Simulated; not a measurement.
At+, configuration [Xe] 4f14 5d9.5 6s2 6p4 6d0.5 (fractional occupations, a model configuration). Method: scalar-relativistic Kohn-Sham, PBE, spin-polarised, spherical densities, finite nucleus; open shells are filled with parallel spins first (spin-orbit coupling, left out, can overturn this in heavy ions); Fermi nuclear charge, rms radius 5.5391 fm; computed with a radial shooting solver on a logarithmic mesh with Libxc functionals.

Unscreened Slater integrals over Kohn-Sham orbitals (hartree). They are taken over the spin-up orbitals.

\begin{tabular}{lr}
integral & value \\ \hline
F0(6d,6d) & 0.21382 \\
F2(6d,6d) & 0.11131 \\
F4(6d,6d) & 0.073005 \\
F0(6d,6p) & 0.25988 \\
F2(6d,6p) & 0.10986 \\
G1(6d,6p) & 0.10772 \\
G3(6d,6p) & 0.067219 \\
F0(6d,6s) & 0.26906 \\
G2(6d,6s) & 0.044883 \\
F0(6d,5d) & 0.28013 \\
F2(6d,5d) & 0.047204 \\
F4(6d,5d) & 0.018214 \\
G0(6d,5d) & 0.0085393 \\
G2(6d,5d) & 0.010801 \\
G4(6d,5d) & 0.0089653 \\
F0(6p,6p) & 0.37764 \\
F2(6p,6p) & 0.20595 \\
F0(6p,6s) & 0.41636 \\
G1(6p,6s) & 0.25793 \\
F0(6p,5d) & 0.46420 \\
F2(6p,5d) & 0.14805 \\
G1(6p,5d) & 0.050965 \\
G3(6p,5d) & 0.045363 \\
F0(6s,6s) & 0.47616 \\
F0(6s,5d) & 0.56314 \\
G2(6s,5d) & 0.10821 \\
F0(5d,5d) & 0.81032 \\
F2(5d,5d) & 0.42742 \\
F4(5d,5d) & 0.28797 \\
\end{tabular}

Derived for the open shells (J is the average intra-shell exchange parameter used in DFT+U). 5d: Racah B = F2/49 - 5 F4/441 = 0.005458 hartree, C = 35 F4/441 = 0.02285 hartree, C/B = 4.19, F4/F2 = 0.674, J = (F2 + F4)/14 = 0.05110 hartree. 6p: J = F2/5 = 0.04119 hartree. 6d: Racah B = F2/49 - 5 F4/441 = 0.001444 hartree, C = 35 F4/441 = 0.005794 hartree, C/B = 4.01, F4/F2 = 0.656, J = (F2 + F4)/14 = 0.01317 hartree.

Timing: the calculation behind this took 0.33 s on one thread (processor not recorded).
